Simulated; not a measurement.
Species: Mc. Configuration: [Rn] 5f14 6d10 7s2 7p3 (a chosen configuration; the ground configuration is not known). Calculated with a radial shooting solver on a logarithmic mesh with Libxc functionals: Dirac Kohn-Sham, HCTH/407, spin-unpolarised, spherical densities, finite nucleus; open shells fill j = l - 1/2 first; Fermi nuclear charge, rms radius 6.1 fm (estimated from 0.836 A^(1/3) + 0.57 fm).

Normalised radial functions P(r) = r R(r) (large component), r in bohr:

r	5f7/2
0.001382	0.0000
0.001918	0.0000
0.002663	0.0000
0.003697	0.0000
0.005173	0.0001
0.007182	0.0002
0.00997	0.0006
0.01384	0.0019
0.01921	0.0060
0.02667	0.0180
0.03702	0.0498
0.05181	0.1280
0.07192	0.2828
0.09984	0.5249
0.1386	0.7616
0.1924	0.7425
0.2671	0.2159
0.3708	-0.6819
0.5188	-1.3319
0.7202	-1.2411
0.9998	-0.7089
1.388	-0.2534
1.927	-0.0540
2.675	-0.0061
3.713	-0.0003
5.195	0.0000
7.212	0.0000
10.01	0.0000
13.9	0.0000

5f7/2: eigenvalue -106.55 eV, 1 radial node at r = 0.291 bohr, <r> = 0.663 bohr, 90 % of the charge inside 0.992 bohr.

Time and hardware: the calculation behind this took 0.33 s of wall time on one thread (processor not recorded).
